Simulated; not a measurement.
Reaction (formal exchange of groups at the Si–C bond): `COC#C[SiH3]` + `[F][GeH2][AlH2]` → `[F][GeH]([AlH2])[SiH3]` + `C#COC`

Calculated with an electronic-structure code (gas phase, PBE0-D4/def2-TZVP geometries, no zero-point term in ΔE). CBS: MP2 limit from def2 TZ/QZ plus the TZ coupled-cluster correction, frozen cores. This one scheme is used for every species. Functionals use def2-TZVPP. B3LYP here is the variant with VWN-RPA as its local correlation; programs differ in this. For Ge outer-core shells are correlated without core-valence functions, which leaves a few kJ/mol of doubt a bond. Scalar relativity is left out up to krypton.

| level | ΔE (kcal/mol) |
| --- | --- |
| B3LYP-D4 | 6.1 |
| B2PLYP | 7.4 |
| PBE | 4.6 |
| B3LYP | 6.8 |
| SCS-MP2/def2-TZVPP | 8.7 |
| CCSD(T)/def2-TZVPP | 6.8 |
| MP2/def2-QZVPP | 8.0 |
| CCSD/CBS(def2) | 6.3 |

(1) What does CCSD(T)/CBS give? (An estimate is asked.)

Largest T1 diagnostic among the species: 0.013.

Answers

(1) The program gave: +6.2 kcal/mol. The listed levels differ from it by -0.1, 1.2, -1.6, 0.6, 2.5, 0.6, 1.8, 0.1 kcal/mol.

In def2-TZVPP, CCSD(T) changes the Hartree–Fock value by −2.9 kcal/mol (the triples alone add −0.1 kcal/mol) and MP2 changes it by −1.5 kcal/mol.

CCSD(T)/CBS has its own doubt, a few kJ/mol and more with outer-core shells, so smaller differences from it don't rank the levels.

Wall-clock times of runs on species here (7 to 11 atoms): PBE0-D4/def2-TZVPP single point (4 runs), 2.4 to 3.8 s each; CCSD(T)/def2-TZVPP single point (4 runs), 51 s to 2.7 min each. They ran on 2 to 4 threads of Arm Neoverse V1 or Arm Neoverse V2 (where recorded). Some hosts were shared, so the times are rough. The program was a development build.
